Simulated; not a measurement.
Computed with an electronic-structure code on PBE0-D4/def2-TZVP structures; ΔE is electronic, products minus reactants. CBS: MP2 limit from def2 TZ/QZ plus the TZ coupled-cluster correction, frozen cores. DFT in def2-TZVPP. B3LYP here is the variant with VWN-RPA as its local correlation; programs differ in this. Each species was taken in one conformer, which may not be the lowest.

Reaction (ligand exchange at the Si–C bond): `F[SiH2]C(F)S` + `OC(O)F` → `OC(F)O[SiH2]F` + `FCS`

| level | ΔE (kJ/mol) |
| --- | --- |
| ωB97X-V | -124.1 |
| PBE0 | -117.5 |
| B3LYP | -127.7 |
| MP2/CBS(def2) | -126.2 |

**Question.** What does CCSD(T)/CBS give? (An estimate is asked.)

**Answer.** The calculation gave: -124.2 kJ/mol. The listed levels differ from it by 0.1, 6.7, -3.5, -2.0 kJ/mol.

Largest T1 diagnostic among the species: 0.012.

From PBE to PBE0 (25 % exact exchange), in def2-TZVPP and without D4, ΔE moves by −6.5 kJ/mol. In def2-TZVPP, CCSD(T) changes the Hartree–Fock value by +21.3 kJ/mol (the triples alone add +3.1 kJ/mol) and MP2 changes it by +19.3 kJ/mol.

CCSD(T)/CBS has its own doubt, a few kJ/mol and more with outer-core shells, so smaller differences from it don't rank the levels.

Wall-clock times of runs on species here (6 to 10 atoms): PBE0-D4/def2-TZVPP single point (4 runs), 1.4 to 2.8 s each; CCSD(T)/def2-TZVPP single point (4 runs), 14 s to 2.6 min each. They ran on 2 to 4 threads of Arm Neoverse V1 or Intel Xeon Platinum 8488C. The hosts were shared, so the times are rough. The program was a development build.
